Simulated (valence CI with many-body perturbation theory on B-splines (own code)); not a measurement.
The numbers below are computed, except where a source is named.
## Level structure of Og¹⁰⁵⁺

Level of theory: configuration interaction combined with many-body perturbation theory (CI+MBPT): three valence electrons over a frozen Dirac-Fock core [Ne], a basis of 11 s, 11 p, 10 d, 8 f, 5 g, 2 h functions for each j, with the one-electron correlation potential Σ1, the two-electron term Σ2, the three-electron term Σ3, Breit, model QED; selected CI, second order for the rest, scaled by the run's own slope (own B-spline code, finite nucleus).

The last digits are not significant, and no measured levels were compared; by estimate large intervals hold to a few tenths of a per cent, small ones and those within an open d or f shell to about a per cent. The start configuration was taken from a lighter ion of the sequence.

Levels 46 to 90 of 167, with energies above the lowest level, (3s^2 3p1/2) J=1/2. "Leading %" is the weight of the configuration and term that name the level; weights of strongly mixed levels are sums over their largest components and can fall short. In the jj column 3d3/2^4 stands for four electrons in 3d with j = 3/2.

| No. | Configuration | Term | J | E (× 10³ cm⁻¹) | Leading % | g | Second component | Leading jj |
| --- | --- | --- | --- | --- | --- | --- | --- | --- |
| 46 | 3s3p3d | ²D° | 5/2 | 77693 | 44 | 1.320 | 39 % 3s3p3d ⁴P° | 3s 3p3/2 3d5/2 (100 %) |
| 47 | 3s3p3d | ⁴D° | 7/2 | 77799 | 53 | 1.265 | 36 % 3s3p3d ²F° | 3s 3p3/2 3d5/2 (100 %) |
| 48 | 3s3p3d | ²D° | 3/2 | 77894 | 45 | 1.106 | 33 % 3s3p3d ²P° | 3s 3p3/2 3d5/2 (99 %) |
| 49 | 3s3p3d | ²F° | 7/2 | 78105 | 71 | 1.165 | 16 % 3s3p3d ⁴D° | 3s 3p3/2 3d5/2 (100 %) |
| 50 | 3s3p3d | ²P° | 1/2 | 78212 | 62 | 0.717 | 10 % 3p3d² ²P° | 3s 3p3/2 3d5/2 (76 %) |
| 51 | 3p3d² | ²P° | 1/2 | 78227 | 38 | 0.639 | 26 % 3p3d² ⁴D° | 3p1/2 3d3/2^2 (76 %) |
| 52 | 3p3d² | ²D° | 3/2 | 78270 | 43 | 0.784 | 31 % 3p3d² ⁴F° | 3p1/2 3d3/2^2 (99 %) |
| 53 | 3s3p3d | ²P° | 3/2 | 78367 | 71 | 1.273 | 11 % 3s3p3d ⁴P° | 3s 3p3/2 3d5/2 (100 %) |
| 54 | 3s3p3d | ²D° | 5/2 | 78395 | 60 | 1.099 | 22 % 3s3p3d ²F° | 3s 3p3/2 3d5/2 (99 %) |
| 55 | 3p²3d | ⁴D | 7/2 | 80235 | 49 | 1.276 | 29 % 3p²3d ⁴F | 3p1/2 3p3/2 3d5/2 (97 %) |
| 56 | 3p²3d | ²G | 9/2 | 80292 | 58 | 1.142 | 30 % 3p²3d ⁴F | 3p1/2 3p3/2 3d5/2 (88 %) |
| 57 | 3p²3d | ²P | 3/2 | 80402 | 51 | 1.293 | 20 % 3p²3d ⁴P | 3p1/2 3p3/2 3d5/2 (94 %) |
| 58 | 3p²3d | ²D | 5/2 | 80438 | 48 | 1.081 | 18 % 3p²3d ²F | 3p1/2 3p3/2 3d5/2 (89 %) |
| 59 | 3p²3d | ²F | 7/2 | 80597 | 47 | 1.128 | 21 % 3p²3d ⁴F | 3p1/2 3p3/2 3d5/2 (72 %) |
| 60 | 3p²3d | ⁴P | 5/2 | 80636 | 48 | 1.263 | 25 % 3p²3d ²F | 3p1/2 3p3/2 3d5/2 (95 %) |
| 61 | 3p²3d | ²P | 1/2 | 80785 | 44 | 1.227 | 34 % 3p²3d ²S | 3p1/2 3p3/2 3d5/2 (83 %) |
| 62 | 3p²3d | ²D | 3/2 | 80855 | 55 | 0.922 | 16 % 3p²3d ⁴D | 3p1/2 3p3/2 3d5/2 (91 %) |
| 63 | 3s3d² | ⁴F | 5/2 | 80983 | 58 | 1.121 | 21 % 3s3d² ⁴P | 3s 3d3/2 3d5/2 (98 %) |
| 64 | 3s3d² | ⁴F | 7/2 | 81038 | 60 | 1.114 | 19 % 3s3d² ²G | 3s 3d3/2 3d5/2 (80 %) |
| 65 | 3s3d² | ⁴P | 3/2 | 81094 | 81 | 1.491 | 9 % 3s3d² ²D | 3s 3d3/2 3d5/2 (100 %) |
| 66 | 3s3d² | ²G | 9/2 | 81259 | 67 | 1.127 | 21 % 3s3d² ⁴F | 3s 3d3/2 3d5/2 (88 %) |
| 67 | 3s3d² | ²F | 5/2 | 81372 | 46 | 1.095 | 26 % 3s3d² ⁴P | 3s 3d3/2 3d5/2 (85 %) |
| 68 | 3s3d² | ²G | 7/2 | 81377 | 60 | 0.961 | 26 % 3s3d² ²F | 3s 3d3/2 3d5/2 (89 %) |
| 69 | 3s3d² | ²P | 3/2 | 81504 | 45 | 1.088 | 18 % 3s3d² ²D | 3s 3d3/2 3d5/2 (85 %) |
| 70 | 3s3d² | ²P | 1/2 | 81620 | 55 | 1.271 | 28 % 3s3d² ⁴P | 3s 3d3/2 3d5/2 (83 %) |
| 71 | 3p3d² | ⁴G° | 7/2 | 83295 | 51 | 0.980 | 17 % 3p3d² ²G° | 3p1/2 3d3/2 3d5/2 (100 %) |
| 72 | 3p3d² | ²D° | 5/2 | 83341 | 24 | 1.025 | 23 % 3p3d² ⁴F° | 3p1/2 3d3/2 3d5/2 (100 %) |
| 73 | 3p3d² | ⁴D° | 3/2 | 83440 | 41 | 1.118 | 18 % 3p3d² ²D° | 3p1/2 3d3/2 3d5/2 (100 %) |
| 74 | 3p3d² | ²H° | 9/2 | 83485 | 57 | 0.971 | 31 % 3p3d² ²G° | 3p1/2 3d3/2 3d5/2 (100 %) |
| 75 | 3p3d² | ⁴P° | 1/2 | 83500 | 50 | 1.754 | 28 % 3p3d² ⁴D° | 3p1/2 3d3/2 3d5/2 (100 %) |
| 76 | 3p3d² | ²D° | 5/2 | 83952 | 29 | 1.111 | 18 % 3p3d² ⁴D° | 3p1/2 3d3/2 3d5/2 (100 %) |
| 77 | 3p3d² | ²F° | 7/2 | 84020 | 51 | 1.066 | 29 % 3p3d² ²G° | 3p1/2 3d3/2 3d5/2 (100 %) |
| 78 | 3p3d² | ²P° | 3/2 | 84123 | 35 | 1.302 | 23 % 3p3d² ⁴D° | 3p1/2 3d3/2 3d5/2 (100 %) |
| 79 | 3s²4s | ²S | 1/2 | 86086 | 99 | 1.970 |  | 3s^2 4s (99 %) |
| 80 | 3s3d² | ⁴F | 9/2 | 86533 | 77 | 1.244 | 23 % 3s3d² ²G | 3s 3d5/2^2 (100 %) |
| 81 | 3s3d² | ²D | 5/2 | 86778 | 49 | 1.313 | 43 % 3s3d² ⁴P | 3s 3d5/2^2 (100 %) |
| 82 | 3s3d² | ²F | 7/2 | 86909 | 62 | 1.075 | 20 % 3s3d² ²G | 3s 3d5/2^2 (99 %) |
| 83 | 3s3d² | ²D | 3/2 | 86992 | 46 | 1.028 | 41 % 3s3d² ²P | 3s 3d5/2^2 (99 %) |
| 84 | 3s²4p | ²P° | 1/2 | 87228 | 98 | 0.644 |  | 3s^2 4p1/2 (98 %) |
| 85 | 3s3d² | ²S | 1/2 | 87253 | 62 | 1.906 | 23 % 3s3d² ⁴P | 3s 3d5/2^2 (99 %) |
| 86 | 3s3p4s | ⁴P° | 1/2 | 88224 | 84 | 2.324 | 15 % 3s3p4s ²P° | 3s 3p1/2 4s (99 %) |
| 87 | 3s3p4s | ⁴P° | 3/2 | 88443 | 56 | 1.509 | 43 % 3s3p4s ²P° | 3s 3p1/2 4s (100 %) |
| 88 | 3s3p4s | ²P° | 1/2 | 88659 | 95 | 0.683 | 4 % 3s3p4s ⁴P° | 3s 3p1/2 4s (99 %) |
| 89 | 3p3d² | ⁴D° | 7/2 | 89244 | 42 | 1.221 | 27 % 3p3d² ²F° | 3p1/2 3d5/2^2 (100 %) |
| 90 | 3s3p4p | ⁴D | 1/2 | 89250 | 71 | 0.263 | 22 % 3s3p4p ²P | 3s 3p1/2 4p1/2 (100 %) |

Where two levels of one J and parity lie close, their mixing, g and order are uncertain.

A run of the calculation behind this needed 80 s of wall time on one thread of Arm Neoverse V1. The host was shared, so the time is rough.
